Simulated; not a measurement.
Gas-phase reaction in SMILES: FC(F)CC(F)(F)F [1,1,1,3,3-pentafluoropropane] → [CH2]C(F)F + F[C](F)F (the C-C bond at the site shown breaks; other sites are not compared here)
Each molecule is optimised on its own at B3LYP-D3(BJ)/def2-TZVP, one conformer each, not searched for the lowest.

Quantity: bond dissociation energy (electronic energy difference), in kcal/mol. Valence correlation only, unless marked. UHF or UKS for open shells. Spin-orbit coupling is left out. Non-relativistic. Basis-set limits of correlation are two-point, X^-3; Hartree-Fock from the larger set. The bracket is a focal-point correction in the basis named.

RI-MP2/CBS(aug-cc-pVTZ,aug-cc-pVQZ)+[CCSD(T)-MP2]/aug-cc-pVTZ gives 105.3 kcal/mol.

Another calculation gave 94.6 kcal/mol. Which level was it?
A) r2SCAN0/def2-TZVPD
B) PBE0/def2-TZVPD
C) SVWN5/def2-TZVPD
D) B97M-V/def2-TZVPD

A, r2SCAN0/def2-TZVPD. The others give 97.8 (PBE0), 101.9 (B97M-V), 116.6 (SVWN5) kcal/mol.
